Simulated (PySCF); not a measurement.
Isomers of C5H12Si2.

All values: PBE0/def2-SVPD (PySCF) at GFN2-xTB geometries, gas phase, one conformer each. Core orbitals are frozen in the response; Δα² is half the sum of the squared differences of the principal polarisabilities.

Question: Rank by mean static polarisability, highest first.
A. `[CH:1]#[C:2][C@@H:3]([SiH3:4])[C@H:5]([CH3:6])[SiH3:7]` with C2–C3–C5–C6 -172°
B. `[SiH3:1]/[CH:2]=[C:3](/[SiH3:4])[CH:5]1[CH2:6][CH2:7]1` with C2–C3–C5–C6 -132°
C. `[CH2:1]=[CH:2][CH2:3]/[C:4]([SiH3:5])=[CH:6]/[SiH3:7]` with C1–C2–C3–C4 116°, C2–C3–C4–Si5 69°
D. `[CH2:1]1[SiH2:2][CH:3]([CH:4]2[CH2:5][CH2:6]2)[SiH2:7]1` with Si2–C3–C4–C5 32°, Si7–C1–Si2–C3 -8°, C1–Si2–C3–C4 132°, C3–C4–C5–C6 -110°, Si2–C3–Si7–C1 -8°

Answer: C (17.31 Å³), B (17.05 Å³), A (16.68 Å³), D (15.79 Å³).

Question: Rank by polarisability anisotropy Δα, highest first.
A. `[CH3:1][CH2:2][CH2:3][SiH2:4][C:5]#[C:6][SiH3:7]` with C1–C2–C3–Si4 179°, C2–C3–Si4–C5 -60°
B. `[CH2:1]1[SiH2:2][CH:3]([CH:4]2[CH2:5][CH2:6]2)[SiH2:7]1` with Si2–C3–C4–C5 32°, Si7–C1–Si2–C3 -8°, C1–Si2–C3–C4 132°, C3–C4–C5–C6 -110°, Si2–C3–Si7–C1 -8°
C. `[CH2:1]=[CH:2][CH2:3]/[C:4]([SiH3:5])=[CH:6]/[SiH3:7]` with C1–C2–C3–C4 116°, C2–C3–C4–Si5 69°
D. `[CH3:1][CH:2]([CH3:3])[SiH2:4][C:5]#[C:6][SiH3:7]` with C1–C2–Si4–C5 61°
E. `[CH:1]#[C:2][C@@H:3]([SiH3:4])[C@H:5]([CH3:6])[SiH3:7]` with C2–C3–C5–C6 -172°

Answer: A (7.44 Å³), D (6.83 Å³), C (5.96 Å³), E (5.19 Å³), B (3.54 Å³).

Question: Rank by dipole moment, lowest first.
A. `[SiH3:1]/[CH:2]=[C:3](/[SiH3:4])[CH:5]1[CH2:6][CH2:7]1` with C2–C3–C5–C6 -132°
B. `[CH2:1]1[SiH2:2][CH:3]([CH:4]2[CH2:5][CH2:6]2)[SiH2:7]1` with Si2–C3–C4–C5 32°, Si7–C1–Si2–C3 -8°, C1–Si2–C3–C4 132°, C3–C4–C5–C6 -110°, Si2–C3–Si7–C1 -8°
C. `[CH3:1][CH:2]([CH3:3])[SiH2:4][C:5]#[C:6][SiH3:7]` with C1–C2–Si4–C5 61°

Answer: B (0.26 D), C (0.68 D), A (0.91 D).

All values together:

| SMILES | μ (D) | HOMO (eV) | LUMO (eV) | α (Å³) | Δα (Å³) |
| --- | --- | --- | --- | --- | --- |
| C=CC/C([SiH3])=C/[SiH3] | 0.78 | -7.46 | -0.98 | 17.31 | 5.96 |
| CC(C)[SiH2]C#C[SiH3] | 0.68 | -7.84 | -0.49 | 17.13 | 6.83 |
| C#C[C@@H]([SiH3])[C@H](C)[SiH3] | 0.68 | -7.30 | 0.29 | 16.68 | 5.19 |
| C1[SiH2]C(C2CC2)[SiH2]1 | 0.26 | -7.15 | -0.13 | 15.79 | 3.54 |
| CCC[SiH2]C#C[SiH3] | 0.74 | -7.91 | -0.45 | 17.26 | 7.44 |
| [SiH3]/C=C(/[SiH3])C1CC1 | 0.91 | -7.17 | -0.79 | 17.05 | 6.81 |

Conformers: `[CH2:1]=[CH:2][CH2:3]/[C:4]([SiH3:5])=[CH:6]/[SiH3:7]` with C1–C2–C3–C4 116°, C2–C3–C4–Si5 69°; `[CH3:1][CH:2]([CH3:3])[SiH2:4][C:5]#[C:6][SiH3:7]` with C1–C2–Si4–C5 61°; `[CH:1]#[C:2][C@@H:3]([SiH3:4])[C@H:5]([CH3:6])[SiH3:7]` with C2–C3–C5–C6 -172°; `[CH2:1]1[SiH2:2][CH:3]([CH:4]2[CH2:5][CH2:6]2)[SiH2:7]1` with Si2–C3–C4–C5 32°, Si7–C1–Si2–C3 -8°, C1–Si2–C3–C4 132°, C3–C4–C5–C6 -110°, Si2–C3–Si7–C1 -8°; `[CH3:1][CH2:2][CH2:3][SiH2:4][C:5]#[C:6][SiH3:7]` with C1–C2–C3–Si4 179°, C2–C3–Si4–C5 -60°; `[SiH3:1]/[CH:2]=[C:3](/[SiH3:4])[CH:5]1[CH2:6][CH2:7]1` with C2–C3–C5–C6 -132°.

Time and hardware: 6 timed runs behind this (TDDFT PBE0/def2-SVPD; inputs of 19 atoms) needed 74 s to 1.7 min of wall time each (median 94 s), on one thread of Arm Neoverse N1 or Arm Neoverse V1. The hosts were shared with other jobs.
